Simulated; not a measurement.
Values are calculated unless marked as measured or tabulated.
Initial-state core-level shifts of neutral radium when its valence configuration changes from [Rn] 7s2. Code: a radial shooting solver on a logarithmic mesh with Libxc functionals. Model: Dirac Kohn-Sham, BLYP, spin-unpolarised, spherical densities, point nucleus; open shells are shared between the two j in proportion to 2j + 1. Shifts are changes of the shell-averaged eigenvalues in eV (positive: less bound).

valence          1s      3s      4p      5p
7p2          -2.635  -2.631  -2.630  -2.616
6d0.5 7s1.5  +0.203  +0.222  +0.222  +0.224
6d1 7s1      +0.351  +0.389  +0.387  +0.393
6d2          +0.524  +0.595  +0.593  +0.605
5f1 7p1      -3.416  -3.339  -3.335  -3.309

Cost: 6 timed runs behind this needed 0.2 to 0.34 s of wall time each (median 0.22 s), on one thread (processor not recorded).
